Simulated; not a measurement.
Two members of one family (Series GeX2), computed with an electronic-structure code in the gas phase. Binding counts from free atoms in the multiplicity of their measured ground term, without zero-point energy. A dash marks a value that wasn't run or was left out as unsound. The structures are stationary points that may keep the symmetry of their start.

First: GeF2 (singlet, charge 0, PBE-D4/def2-TZVP geometry).

```xyz
3

Ge   -0.6193    0.4311    0.1816
F    -0.4322   -1.3221    0.0054
F     1.0515    0.8911   -0.1870
```

```
              level  HOMO (eV)  LUMO (eV)  gap (eV)  vertical IE (eV)  vertical triplet (eV)  binding per atom (eV)
    PBE-D4/def2-SVP      -7.47      -3.26      4.22                 –                      –                   3.87
   PBE-D4/def2-TZVP      -7.72      -3.46      4.26             11.47                   3.66                   3.88
r2SCAN-D4/def2-TZVP      -8.07      -3.42      4.64             11.59                   3.47                   3.73
   PBE0-D4/def2-SVP      -8.86      -2.55      6.31                 –                      –                   3.59
  PBE0-D4/def2-TZVP      -9.03      -2.70      6.33             11.67                   3.57                   3.63
```

Second: GeCl2 (singlet, charge 0, PBE-D4/def2-TZVP geometry).

```xyz
3

Ge    0.7278    0.5656   -0.1831
Cl    0.6845   -1.3928    0.8315
Cl   -1.4123    0.8272   -0.6484
```

Problem. Estimate the same table for the second.

Solution. 
```
              level  HOMO (eV)  LUMO (eV)  gap (eV)  vertical IE (eV)  vertical triplet (eV)  binding per atom (eV)
    PBE-D4/def2-SVP      -6.86      -3.69      3.17                 –                      –                   2.91
   PBE-D4/def2-TZVP      -7.05      -3.86      3.18             10.14                   2.79                   2.92
r2SCAN-D4/def2-TZVP      -7.36      -3.86      3.49             10.30                   2.65                   2.84
   PBE0-D4/def2-SVP      -8.02      -3.03      4.99                 –                      –                   2.77
  PBE0-D4/def2-TZVP      -8.17      -3.15      5.01             10.34                   2.72                   2.80
```

Wall time of the runs with 3 atoms in the input: PBE-D4/def2-SVP single point (2 runs), 0.35 to 0.56 s each; PBE0-D4/def2-SVP single point (2 runs), 0.5 to 0.81 s each; PBE-D4/def2-TZVP single point (6 runs), 0.55 to 1.5 s each; PBE0-D4/def2-TZVP single point (6 runs), 0.85 to 3.7 s each; r2SCAN-D4/def2-TZVP single point (6 runs), 0.86 to 3.7 s each; PBE-D4/def2-TZVP relaxation (2 runs), 1.9 to 2.1 s each. They ran on 2 to 4 threads of AMD EPYC 7R13 or Intel Xeon at 2.7 GHz. The times give a sense of scale, and aren't a controlled comparison. The hosts were shared, and the program was a development build.
